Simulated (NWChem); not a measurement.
Species: C2H4N2Si; SMILES N#C/C=N\[SiH3]

```xyz
9

N      0.8512    -2.4210     0.0000
C     -0.0086    -1.6439     0.0000
C     -1.0951    -0.6725     0.0000
N     -0.9570     0.5817     0.0000
Si     0.4921     1.5874     0.0000
H     -2.1011    -1.1308     0.0000
H      0.4020     2.4350     1.2209
H      0.4020     2.4350    -1.2209
H      1.7707     0.8115     0.0000
```
Atoms are numbered in this order, from 1.

All runs: NWChem. Medium grid unless said otherwise, to which SCAN and Minnesota functionals are sensitive. Structure relaxed at the PBE0/def2-SVP level.

Task: What does the run give for r2SCAN/def2-TZVP? Quantities: highest occupied level (eV); orbital gap (eV); dipole (D).

Result: The highest occupied level (eV) comes out as -6.99. The orbital gap (eV) is 3.52 and the dipole (D) is 2.00.
